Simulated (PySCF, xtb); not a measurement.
thiolane (C₄H₈S), SMILES C1CSCC1. One conformer was computed; it need not be the lowest.

Harmonic wavenumbers (cm⁻¹) from GFN2-xTB (xtb) at its own minimum, in rising order: 108, 274, 449, 514, 700, 706, 829, 879, 908, 951, 1017, 1023, 1053, 1094, 1131, 1187, 1203, 1245, 1248, 1306, 1327, 1457, 1462, 1476, 1488, 2969, 2971, 2980, 2992, 2993, 2998, 3015, 3016.

Question: What does B3LYP-D3(BJ)/def2-SVP (PySCF 2.14.0) give at its own minimum? (Estimate from the structure and the level; the computed values follow.)

Answer: 119, 294, 480, 519, 674, 683, 830, 885, 896, 898, 974, 1032, 1047, 1062, 1152, 1208, 1231, 1271, 1294, 1331, 1357, 1455, 1458, 1469, 1484, 3039, 3039, 3053, 3053, 3088, 3096, 3118, 3119. Paired by order, the mean absolute difference is 35 cm⁻¹ and the zero-point energies are 70.0 and 71.1 kcal/mol.
